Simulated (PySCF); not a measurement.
Isomers of C6H5FO. Computed with PBE0-D3(BJ)/def2-SVP geometry optimisation, gas phase in PySCF 2.14.0. Energies are electronic, without zero-point or thermal terms, for one conformer each. No frequencies were run at this level. Point groups hold within 0.08 Å.

Question: Order them by energy at this level, lowest first, and give relative energies in kcal/mol.
A. `[OH:1][c:2]1[cH:3][cH:4][cH:5][cH:6][c:7]1[F:8]` with H–O1–C2–C3 180°
B. `[OH:1][c:2]1[cH:3][cH:4][c:5]([F:6])[cH:7][cH:8]1` with H–O1–C2–C3 0°
C. `[OH:1][c:2]1[cH:3][cH:4][cH:5][c:6]([F:7])[cH:8]1` with H–O1–C2–C3 180°

Answer: C (0.0), A (0.7), B (1.4).

Neighbours under 2.5 kcal/mol apart (Oc1cccc(F)c1 and Oc1ccccc1F; Oc1ccccc1F and Oc1ccc(F)cc1) can change places with a better method, another conformer or zero-point energy.

| SMILES | E (Eh) | E rel (kcal/mol) | dipole (D) | point group | A, B, C (MHz) |
| --- | --- | --- | --- | --- | --- |
| Oc1cccc(F)c1 | -405.97608 | 0.0 | 0.97 | Cs | 3760, 1801, 1218 |
| Oc1ccccc1F | -405.97494 | 0.7 | 0.60 | Cs | 3374, 2232, 1343 |
| Oc1ccc(F)cc1 | -405.97378 | 1.4 | 2.08 | Cs | 5653, 1457, 1159 |

Question: How do the relative energies change in single points at PBE0/pcSseg-1 (no added dispersion term) on the same geometries?

Answer: 
```csv
SMILES,PBE0-D3(BJ)/def2-SVP (kcal/mol),PBE0/pcSseg-1 (kcal/mol),shift
Oc1cccc(F)c1,0.0,0.0,0.0
Oc1ccccc1F,0.7,0.8,+0.1
Oc1ccc(F)cc1,1.4,1.4,0.0
```

Each column counts from its own lowest isomer. The order is unchanged; the largest shift is 0.1 kcal/mol.

Wall time of the runs with 13 atoms in the input: PBE0/pcSseg-1 NMR shielding (3 runs), 13 to 20 s each; PBE0-D3(BJ)/def2-SVP geometry optimisation (3 runs), 33 to 37 s each. They ran on one thread (processor not recorded). Each time covers all that its run computed.
